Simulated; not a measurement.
Values are calculated unless marked as measured or tabulated.
Q: Species: the nobelium ion No+. Configuration: [Rn] 5f14 7p1 (not the ground configuration). Level of theory: scalar-relativistic Kohn-Sham, exchange-only LDA, spin-polarised, spherical densities, point nucleus; open shells are filled with parallel spins first (spin-orbit coupling, left out, can overturn this in heavy ions) (a radial shooting solver on a logarithmic mesh with Libxc functionals). Some entries of the table are withheld. Estimate them.

| orbital | occ. | eigenvalue (hartree) | <r^2> (bohr^2) | <r> (bohr) |
|---|---|---|---|---|
| 1s up | 1 | -5526.050 | 0.0001916 | 0.01158 |
| 1s down | 1 | -5526.050 | 0.0001916 | 0.01158 |
| 2s up | 1 | -1076.792 | 0.002826 | 0.04859 |
| 2s down | 1 | -1076.792 | 0.002826 | 0.04859 |
| 2p up | 3 | -854.6073 | 0.002708 | 0.04693 |
| 2p down | 3 | -854.6072 | 0.002708 | 0.04693 |
| 3s down | 1 | -280.5118 | 0.01819 | 0.1259 |
| 3s up | 1 | -280.5117 | 0.01819 | 0.1259 |
| 3p down | 3 | -220.3489 | 0.02053 | 0.1329 |
| 3p up | 3 | -220.3489 | 0.02053 | 0.1329 |
| 3d down | 5 | -176.9069 | 0.01728 | 0.1216 |
| 3d up | 5 | -176.9068 | 0.01728 | 0.1216 |
| 4s up | 1 | -75.62214 | 0.08224 | 0.2700 |
| 4s down | 1 | -75.62212 | 0.08224 | 0.2700 |
| 4p up | 3 | -56.09625 | 0.09956 | 0.2962 |
| 4p down | 3 | -56.09621 | 0.09956 | 0.2962 |
| 4d up | 5 | -39.55307 | 0.1075 | 0.3059 |
| 4d down | 5 | -39.55304 | 0.1075 | 0.3059 |
| 4f down | 7 | -23.02467 | 0.1006 | 0.2946 |
| 4f up | 7 | -23.02466 | 0.1006 | 0.2946 |
| 5s down | 1 | -17.69343 | 0.3313 | 0.5443 |
| 5s up | 1 | -17.69329 | 0.3312 | 0.5443 |
| 5p down | 3 | -11.37950 | 0.4331 | 0.6211 |
| 5p up | 3 | -11.37930 | 0.4331 | 0.6211 |
| 5d down | 5 | -5.65550 | 0.5829 | 0.7162 |
| 5d up | 5 | -5.65536 | 0.5829 | 0.7162 |
| 6s up | 1 | -2.64213 | 1.621 | 1.204 |
| 6s down | 1 | -2.64138 | 1.620 | 1.203 |
| 6p up | 3 | -1.22994 | 2.762 | 1.562 |
| 6p down | 3 | -1.22749 | 2.740 | 1.557 |
| 5f up | 7 | -0.49341 | 1.398 | 1.058 |
| 5f down | 7 | -0.49251 | 1.377 | 1.053 |
| 7s up | 0 | -0.39397 | 13.00 | (1) |
| 7s down | 0 | -0.34941 | 11.81 | (2) |
| 6d up | 0 | -0.25305 | 11.20 | 3.056 |
| 6d down | 0 | -0.22175 | 9.204 | 2.783 |
| 7p up | 1 | (3) | 25.66 | 4.788 |
| 7p down | 0 | (4) | 27.01 | 4.858 |
| 6f up | 0 | -0.04974 | 108.1 | (5) |
| 6f down | 0 | -0.03174 | 338.2 | (6) |

A: 
(1) 7s up <r> (bohr): 3.400
(2) 7s down <r> (bohr): 3.239
(3) 7p up eigenvalue (hartree): -0.22093
(4) 7p down eigenvalue (hartree): -0.15439
(5) 6f up <r> (bohr): 9.703
(6) 6f down <r> (bohr): 17.38

Timing: the run behind this took 0.59 s of wall time on one thread (processor not recorded).
